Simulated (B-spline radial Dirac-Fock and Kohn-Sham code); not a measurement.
**Form factor and incoherent scattering function of Ho²³⁺**

System: the Ho²³⁺ ion in the configuration [Kr] 4d8.

Level of theory: Dirac-Fock densities; a radial atomic solver. f₀ is the Fourier transform of the spherical electron density, S the Waller-Hartree incoherent function, and s = sin θ/λ. The electron scattering factor follows from the Mott-Bethe formula f_e = 0.023934 Å⁻¹·(Z − f₀)/s².

```
s (Å⁻¹)      f₀       S  f_e (Å)
      0  44.000   0.000        –
   0.03  43.961   0.033  612.681
   0.04  43.931   0.058  345.085
   0.06  43.845   0.131  153.944
   0.07  43.789   0.178  113.375
    0.1  43.571   0.361   56.075
   0.12  43.384   0.517   39.251
   0.16  42.916   0.905   22.517
    0.2  42.326   1.387   14.764
   0.26  41.234   2.262    9.122
   0.34  39.450   3.643    5.704
   0.43  37.110   5.377    3.869
   0.56  33.405   7.983    2.564
   0.72  28.867  11.072    1.761
   0.92  23.985  14.575    1.216
   1.19  19.338  18.699    0.806
   1.53  15.832  22.885    0.523
   1.96  12.763  26.706    0.338
   2.53   9.303  30.285    0.216
   3.25   6.445  33.541    0.137
   4.18   4.875  36.463    0.085
   5.38   3.821  38.938    0.052
   6.93   2.662  40.810    0.032
```

f₀ starts at the number of electrons, 44, and has fallen to half at s ≈ 1.04 Å⁻¹. The sum of ⟨r²⟩ over the electrons is 5.870 bohr². For an ion f_e diverges as s goes to zero, because of the net charge.

Values without a named source are computed, but for edge energies of neutral atoms, which are taken from tables.
